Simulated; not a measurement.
Compare A (`[CH3][GeH2][CH2]Cl`) with its isomer B (`C[CH](Cl)[GeH3]`).

Isolated molecules relaxed with PBE0-D4/def2-TZVP; ΔE leaves out vibrations. CCSD(T)/CBS is the MP2 limit (def2-TZVPP, def2-QZVPP) plus CCSD(T) − MP2 in def2-TZVPP, frozen cores. Functionals use def2-TZVPP. B3LYP here is the variant with VWN-RPA as its local correlation; programs differ in this. For Ge outer-core shells are correlated without core-valence functions, which leaves a few kJ/mol of doubt a bond. Scalar relativity is left out up to krypton. Each species was taken in one conformer, which may not be the lowest.

A:

Z-matrix (Å, degrees):
```
C
Ge 1 1.947
H 1 1.091 2 110.5
H 1 1.091 2 110.3 3 -120.2
H 1 1.090 2 109.6 3 120.0
C 2 1.970 1 109.5 3 -176.5
H 2 1.544 1 111.2 3 64.9
H 2 1.539 1 111.3 3 -57.1
Cl 6 1.784 2 110.5 1 57.5
H 6 1.089 2 111.5 1 177.0
H 6 1.090 2 111.2 1 -61.6
```

B:

```xyz
11

C    -1.3462    0.4609   -0.2523
C    -0.1249   -0.3692   -0.5740
Cl    0.5691    0.1312   -2.1539
Ge    1.3034   -0.2329    0.7819
H    -1.7887    0.1208    0.6887
H    -2.1005    0.3704   -1.0374
H    -1.0908    1.5174   -0.1477
H    -0.3949   -1.4187   -0.6997
H     2.4933   -1.1081    0.3685
H     0.7511   -0.7103    2.1392
H     1.7290    1.2386    0.8866
```

Q: Which isomer does CCSD(T)/CBS put lower? Give the gap. (Estimate.)

A: the program gave: A, by 26.5 kJ/mol.

Q: Give E(B) − E(A) in kJ/mol with B3LYP, r2SCAN-D4, ωB97M-V, B2PLYP, CCSD(T)/def2-TZVPP, PBE-D4, CCSD/def2-TZVPP. (Best estimate.)

A: The calculation gave: B3LYP 28.6, r2SCAN-D4 26.7, ωB97M-V 27.2, B2PLYP 28.7, CCSD(T)/def2-TZVPP 28.5, PBE-D4 25.6, CCSD/def2-TZVPP 29.3. None reverses the order clearly.

Largest T1 diagnostic: 0.010.

Wall times of runs on species here (11 atoms): PBE-D4/def2-TZVPP single point (2 runs), 2.3 to 3.8 s each; PBE0-D4/def2-TZVPP single point (2 runs), 2.9 to 5.5 s each; r2SCAN-D4/def2-TZVPP single point (2 runs), 4.5 to 6 s each; PBE0-D4/def2-TZVP relaxation (2 runs), 18 to 30 s each; MP2/def2-QZVPP single point (2 runs), 23 to 38 s each; CCSD(T)/def2-TZVPP single point (2 runs), 2.4 to 3.2 min each. They ran on 4 threads of Arm Neoverse V1 or Arm Neoverse V2. The hosts were shared, so the times are rough. The program was a development build.
